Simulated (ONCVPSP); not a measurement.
Logarithmic derivatives: Es (Z = 99), ONCV

ONCVPSP 4.0.1 input, shortened (lines: element, Z, core and valence counts, functional; n l f; lmax; l rc ep ncon nbas qcut; lloc lpopt rc5 dvloc0; l nproj debl; icmod fcfact rcfact), PBEsol, scalar-relativistic:

```
  Es 99.00   14    4  -116133      upf
    1    0    2.00
    2    0    2.00
    2    1    6.00
    3    0    2.00
    3    1    6.00
    3    2   10.00
    4    0    2.00
    4    1    6.00
    4    2   10.00
    4    3   14.00
    5    0    2.00
    5    1    6.00
    5    2   10.00
    5    3   10.00
    6    0    2.00
    6    1    6.00
    6    2    1.50
    7    0    1.50
    2
    0    1.95    0.00    4    7    6.80
    1    1.80    0.00    4    7    4.40
    2    2.85    0.00    5   10    3.90
    4    4    1.55    4.00
    0    2    2.80
    1    2    2.00
    2    2    0.30
    0    0.00    0.00
```

The phase is arctan(r·R′/R) of the radial function R(r), unwrapped; energies in Ha, scanned from -4 to 5 Ha. A pole is an energy at which the radial function vanishes at the test radius. The pseudo phase is shifted by a multiple of π to meet the all-electron one at the reference energy, and phase errors are pseudo minus all-electron; the curves can meet again beyond the range given. Levels narrower than the energy grid can be missing from the lists of poles.

Problem. For each channel, where are the poles, and over which energies does the pseudopotential scatter like the atom?

Solution.

```json
{"channel": "s", "radius (bohr)": "1.98", "reference energy (Ha)": "-0.17", "poles, all-electron": "-1.90", "poles, pseudo": "-1.90", "unbroken range about the reference energy with phases within 0.05 rad": "the whole range", "phase error 1 Ha above the reference energy (rad)": "-0.001"}
{"channel": "p", "radius (bohr)": "1.83", "reference energy (Ha)": "-1.01", "poles, all-electron": "0.43", "poles, pseudo": "0.43", "unbroken range about the reference energy with phases within 0.05 rad": "the whole range", "phase error 1 Ha above the reference energy (rad)": "-0.000"}
{"channel": "d", "radius (bohr)": "2.89", "reference energy (Ha)": "-0.06", "poles, all-electron": "0.43, 3.54", "poles, pseudo": "0.43, 3.46", "unbroken range about the reference energy with phases within 0.05 rad": "below 4.5", "phase error 1 Ha above the reference energy (rad)": "-0.000"}
```

Phases in the d channel:

```tsv
E (Ha)	all-electron	pseudo
-3.98	1.429	1.429
-3.74	1.423	1.423
-3.50	1.417	1.417
-3.26	1.411	1.411
-3.02	1.403	1.403
-2.78	1.394	1.394
-2.54	1.384	1.384
-2.30	1.372	1.372
-2.06	1.357	1.357
-1.82	1.339	1.339
-1.58	1.315	1.315
-1.34	1.282	1.282
-1.10	1.235	1.234
-0.86	1.156	1.156
-0.62	0.999	0.999
-0.38	0.545	0.545
-0.14	-0.691	-0.691
0.10	-1.310	-1.310
0.34	-1.519	-1.519
0.58	-1.638	-1.638
0.82	-1.742	-1.742
1.06	-1.877	-1.878
1.30	-2.144	-2.146
1.54	-2.933	-2.946
1.78	-3.977	-3.988
2.02	-4.338	-4.345
2.26	-4.483	-4.488
2.50	-4.561	-4.565
2.74	-4.612	-4.616
2.98	-4.649	-4.654
3.22	-4.678	-4.684
3.46	-4.704	-4.712
3.70	-4.728	-4.739
3.94	-4.752	-4.767
4.18	-4.778	-4.801
4.42	-4.809	-4.848
4.66	-4.850	-4.925
4.90	-4.911	-5.097
```

Time and hardware: the ONCVPSP run behind this took 3.8 s of wall time on one thread (processor not recorded).
